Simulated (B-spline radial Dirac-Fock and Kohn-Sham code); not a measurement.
Calculated with a radial B-spline solver, using Dirac-Fock ΔSCF + Breit + QED. Free neutral atoms.

Question: Order these X-ray lines by photon energy, lowest first.
A. Tm Kα1
B. Hg Kβ2''
C. Th Kα2
D. Fm Kα1
E. Pb Kβ2'
F. Np Kβ1

Answer: A (50738.6 eV), B (82411.2 eV), E (87349.6 eV), C (89949.7 eV), F (114221.8 eV), D (121052.9 eV).
